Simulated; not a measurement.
One composition, many first guesses: TiF2Cl2. Multiplicity 1 throughout.

Method: B3LYP (VWN5)/def2-TZVP, restricted.

```json
[
 {"": "A", "start": "trigonal monopyramidal, Cl at the apex", "first stationary point": "minimum", "final structure": "same bonds, tetrahedral", "point group": "C2v", "ΔE (kcal/mol)": "0.0"},
 {"": "B", "start": "square pyramidal with the centre at the apex", "first stationary point": "first-order saddle (C2v; square planar, trans Cl/F, Cl/F; against the end: Cl–Ti 2.25 against 2.19 Å; sorted bond angles differing by up to 69°)", "final structure": "same bonds, tetrahedral", "point group": "C2v", "ΔE (kcal/mol)": "0.0"},
 {"": "C", "start": "seesaw, trans F/F", "first stationary point": "minimum", "final structure": "same bonds, tetrahedral", "point group": "C2v", "ΔE (kcal/mol)": "0.0"},
 {"": "D", "start": "square pyramidal with the centre at the apex", "first stationary point": "first-order saddle (C2v; square planar, trans Cl/F, Cl/F; against the end: Cl–Ti 2.25 against 2.19 Å; sorted bond angles differing by up to 69°)", "final structure": "same bonds, tetrahedral", "point group": "C2v", "ΔE (kcal/mol)": "0.0"},
 {"": "E", "start": "square planar, trans Cl/F, Cl/F", "first stationary point": "first-order saddle (C2v; square planar, trans Cl/F, Cl/F; against the end: Cl–Ti 2.25 against 2.19 Å; sorted bond angles differing by up to 69°)", "final structure": "same bonds, tetrahedral", "point group": "C2v", "ΔE (kcal/mol)": "0.0"},
 {"": "F", "start": "square planar, trans Cl/F, Cl/F", "first stationary point": "first-order saddle (C2v; square planar, trans Cl/F, Cl/F; against the end: Cl–Ti 2.25 against 2.19 Å; sorted bond angles differing by up to 69°)", "final structure": "same bonds, tetrahedral", "point group": "C2v", "ΔE (kcal/mol)": "0.0"},
 {"": "G", "start": "tetrahedral", "first stationary point": "minimum", "final structure": "same bonds, tetrahedral", "point group": "C2v", "ΔE (kcal/mol)": "0.0"}
]
```

A symmetric start tends to keep its symmetry and may stop on a saddle point; such points were followed down their imaginary modes. ΔE is the electronic energy of the final structure above the lowest one found. Bonds are judged by distance (1.2 times the sum of covalent radii, 1.32 for bridging hydrogen, 1.5 where pieces are held stiffly; atoms across a flat four-ring of two O, N, S or halogen bridges, and doubly bridged s-block atoms, are not joined). These are local relaxations, not a global search.
